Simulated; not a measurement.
The numbers below are computed, except where a source is named.
Se I, configuration [Ar] 3d10 4s1.5 4p4 5s0.5 (fractional occupations, a model configuration).

Code: a radial shooting solver on a logarithmic mesh with Libxc functionals. Model: Dirac Kohn-Sham, exchange-only LDA, spin-unpolarised, spherical densities, point nucleus; open shells fill j = l - 1/2 first.

Energy parts (eV):
| part | energy |
|---|---|
| total | -65948.791 |
| kinetic | 67566.553 |
| electron-nucleus | -159359.742 |
| Hartree | 28060.397 |
| exchange | -2215.999 |

Orbitals (lengths in bohr, moments of r in powers of bohr; r(max) is where P^2 peaks; r(90%) holds 90 % of the orbital's charge):
orbital  occ.  eigenvalue (eV)   r(max)  r(90%)       <r^4>
1s1/2       2        -12480.57  0.02884  0.0789  0.00001771
2s1/2       2        -1605.600   0.1648   0.303    0.003565
2p1/2       2        -1441.937   0.1296   0.276    0.002464
2p3/2       4        -1400.270   0.1327   0.281    0.002653
3s1/2       2        -214.4484   0.5030   0.859      0.2327
3p1/2       2        -158.4926   0.4948   0.894      0.2737
3p3/2       4        -152.6116   0.5035   0.910      0.2941
3d3/2       4         -55.7909   0.4497    1.05      0.5520
3d5/2       6         -54.8953   0.4525    1.05      0.5678
4s1/2     1.5         -19.0194    1.493    2.64       20.94
4p1/2       2          -8.1768    1.747    3.39       58.20
4p3/2       2          -7.7602    1.782    3.47       63.77
5s1/2     0.5          -0.9972    5.559    10.7        5614

The highest occupied level is 5s1/2 at -0.997 eV. Summed over all electrons, <r^2> = 65.33 bohr^2, which gives a Langevin (diamagnetic) susceptibility term of -51.7 x 10^-6 cm^3/mol. The density falls to 0.001 e/bohr^3 at r = 4.35 bohr.

Cost: the calculation behind this took 0.11 s (wall time) on one thread (processor not recorded).
